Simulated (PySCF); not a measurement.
H$_{4}$FGaO$_{3}$ (SMILES O.[OH][Ga]([OH])[F]), singlet, geometry from GFN2-xTB (such geometries of metal compounds can be far from the true shape). Base run: PySCF with CAMB3LYP/6-31G, polarisability.

Input for PySCF:
```python
from pyscf import gto, scf, dft
from pyscf.prop import polarizability

mol = gto.M(
    atom='''
Ga    0.12450988   -0.13253378   -0.13605339
F     1.21651931    1.20711877    0.25442290
O     0.69353616   -1.71961993    0.26968833
H     1.40887885   -1.78506557    0.89895701
O    -1.01873855    0.12614067   -1.43030714
H    -0.91029450   -0.36163257   -2.24287934
O    -1.23351970    0.71004679    1.28409685
H    -2.01829226    0.90911594    0.75713547
H    -0.81899531    1.54951997    1.52681143
''',
    basis='6-31g',
    verbose=3,
)

mf = dft.RKS(mol)
mf.xc = 'camb3lyp'
mf.kernel()
alpha = mf.Polarizability().polarizability()[2, 2]
print('alpha_zz =', alpha)
```

The base run was repeated with changes; each row names its change, and settings that it needs were set with it.

| change | alpha_zz (bohr³) | basis functions | core-seconds (rough) |
|---|---|---|---|
| base | 26.51 | 71 | 50 |
| functional = pbe0 | 26.78 | 71 | 10 |
| basis = cc-pVDZ | 30.77 | 103 | 100 |
| finite field (a.u.) = 0.001; conv_tol = 1e-6 | 26.53 | 71 | 40 |
| basis = 6-31G* | 30.63 | 96 | 90 |
| finite field (a.u.) = 0.05; conv_tol = 1e-11 | 27.37 | 71 | 90 |
| finite field (a.u.) = 2e-4; conv_tol = 1e-11 | 26.51 | 71 | 70 |
| finite field (a.u.) = 2e-4; conv_tol = 1e-6 | 23.42 | 71 | 40 |
| functional = lda,vwn | … | 71 | 10 |
| finite field (a.u.) = 0.001; conv_tol = 1e-11 | 26.51 | 71 | 80 |
| functional = pbe | 30.14 | 71 | 20 |
| basis = STO-3G | … | … | 20 |

Question: Some entries are withheld; supply them.

Answer: 
- functional = lda,vwn, alpha_zz (bohr³): 30.20
- basis = STO-3G, alpha_zz (bohr³): 22.97
- basis = STO-3G, basis functions: 42

Finite-field rows take the second difference of the energy in a field along z; a small field with loose convergence shows SCF noise divided by the square of the field, and a large one adds hyperpolarisability.
